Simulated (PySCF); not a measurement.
Removing the step error of a finite difference

System: H2Cl2Ge, singlet, at a GFN2-xTB geometry. Level: HF/def2-SVP, polarisability (PySCF). Sums are taken with unrounded values, so a last digit can differ.

Second differences of the energy in a field along z gave a polarisability along z of 32.415 bohr³ at step 0.005 and 32.435 bohr³ at step 0.02 (atomic units).

Task: Extrapolate to zero step.

Result: The leading error of a symmetric difference goes as h², so A(h) = A0 + c h². Then c = (32.435 - (32.415))/(0.02² - 0.005²) = 55.1 (atomic units) and A0 = 32.415 - c × 0.005² = 32.413 bohr³. The analytic value from the same program and level is 32.413 bohr³: the smaller step missed it by 0.001, the extrapolation by 0.000.
